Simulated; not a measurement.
Reaction (redistribution): `B[SiH2]O` + `[SiH3]C[O][SbH2]` → `B[SiH2]OC[SiH3]` + `[OH][SbH2]`

Gas-phase electronic energies from the program, PBE0-D4/def2-TZVP geometries. CBS: MP2 limit from def2 TZ/QZ plus the TZ coupled-cluster correction, frozen cores. Functionals use def2-TZVPP. B3LYP here is the variant with VWN-RPA as its local correlation; programs differ in this. Elements past krypton have def2 core potentials. For Sb outer-core shells are correlated without core-valence functions, which leaves a few kJ/mol of doubt a bond. One conformer a species, not always the lowest.

```
             level  ΔE (kJ/mol)  difference from CCSD(T)/CBS
         r2SCAN-D4         -3.7                         -0.9
           PBE0-D4         -3.6                         -0.8
          B3LYP-D4         -3.7                         -0.9
           ωB97X-V         -5.5                         -2.7
           ωB97M-V         -5.2                         -2.4
            B2PLYP         -5.1                         -2.3
            r2SCAN         -3.6                         -0.8
              PBE0         -4.9                         -2.1
             B3LYP         -6.5                         -3.7
SCS-MP2/def2-TZVPP         -3.8                         -1.0
   CCSD/def2-TZVPP         -5.2                         -2.4
     HF/def2-QZVPP        -10.9                         -8.1
    MP2/def2-QZVPP         -1.6                          1.2
SCS-MP2/def2-QZVPP         -3.4                         -0.6
      HF/CBS(def2)        -10.9                         -8.1
    CCSD/CBS(def2)         -4.1                         -1.3
       CCSD(T)/CBS         -2.8                            0
```

Largest T1 diagnostic among the species: 0.014.

In def2-TZVPP, CCSD(T) changes the Hartree–Fock value by +6.8 kJ/mol (the triples alone add +1.4 kJ/mol) and MP2 changes it by +8.5 kJ/mol.

CCSD(T)/CBS has its own doubt, a few kJ/mol and more with outer-core shells, so smaller differences from it don't rank the levels.

Wall times of runs on species here (5 to 14 atoms): PBE0-D4/def2-TZVPP single point (4 runs), 1.1 to 3.9 s each; r2SCAN-D4/def2-TZVPP single point (4 runs), 2.4 to 6 s each; wB97X-V/def2-TZVPP single point (4 runs), 3.5 to 11 s each; wB97M-V/def2-TZVPP single point (4 runs), 4.7 to 15 s each; PBE0-D4/def2-TZVP relaxation (4 runs), 8.5 s to 2.2 min each; CCSD(T)/def2-TZVPP single point (4 runs), 12 s to 14 min each. They ran on 2 to 4 threads of Arm Neoverse V1 or Arm Neoverse V2. The hosts were shared, and the program was a development build.
